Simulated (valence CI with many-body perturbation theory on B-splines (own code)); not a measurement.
## Which ion has this spectrum?

A relativistic CI+MBPT calculation for an atom or ion with 33 electrons gives these levels (eV):

| J | Parity | E | g |
| --- | --- | --- | --- |
| 3/2 | odd | 0.00 | 1.33 |
| 3/2 | even | 262.62 | 0.78 |
| 5/2 | even | 387.07 | 1.19 |
| 3/2 | odd | 571.16 | 1.46 |
| 5/2 | odd | 579.10 | 1.19 |
| 1/2 | odd | 590.43 | 0.65 |
| 5/2 | odd | 670.73 | 0.85 |
| 7/2 | odd | 709.62 | 1.13 |
| 5/2 | even | 755.99 | 1.46 |
| 1/2 | even | 780.59 | 2.01 |
| 3/2 | even | 782.32 | 1.18 |
| 5/2 | even | 831.69 | 0.96 |
| 3/2 | even | 833.31 | 0.89 |
| 1/2 | even | 833.33 | 0.19 |

The energies are calculated, and their last digits are not significant.

Task: Which is it?
A. Sg73+
B. Lr70+
C. No69+
D. Db72+

Result: B. Lr70+, ground level (4s^2 4p1/2^2 4p3/2) J=3/2.

Run time: the run behind this took 5.4 min of wall time on one thread of Arm Neoverse V1. The host was shared with other jobs, which can slow a run.
